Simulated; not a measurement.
Reactions of C2H8BFSi (`BC[SiH2]CF`).

Calculated with an electronic-structure code (gas phase, PBE0-D4/def2-TZVP geometries, no zero-point term in ΔE). CCSD(T)/CBS is the MP2 limit (def2-TZVPP, def2-QZVPP) plus CCSD(T) − MP2 in def2-TZVPP, frozen cores. This one scheme is used for every species. Functionals use def2-TZVPP. B3LYP here is the variant with VWN-RPA as its local correlation; programs differ in this. One conformer a species, not always the lowest.

| reaction | B2PLYP (kcal/mol) | B3LYP-D4 (kcal/mol) | CCSD(T)/CBS(def2) (kcal/mol) |
| --- | --- | --- | --- |
| `BC[SiH2]CF` + `N=C=N` → `BN=C=N` + `C[SiH2]CF` | -25.1 | -25.4 | -22.8 |
| `BC[SiH2]CF` + `C=C([SiH3])S` → `BSC(=C)[SiH3]` + `C[SiH2]CF` | -21.2 | -21.3 | -21.3 |
| `BC[SiH2]CF` + `N=CF` → `BN=CF` + `C[SiH2]CF` | -24.3 | -25.2 | -21.6 |
| `BC[SiH2]CF` + CH₃OH → `BCOC` + `FC[SiH3]` | 22.6 | 22.2 | 24.6 |

Largest T1 diagnostic: 0.017, for `N=C=N`.

Wall times of runs on species here: CCSD(T)/def2-QZVPP single point (3 runs), 23 s to 5.7 min each. They ran on 2 to 4 threads of Arm Neoverse N1 or Arm Neoverse V2 (where recorded). Some shared hosts; development build.
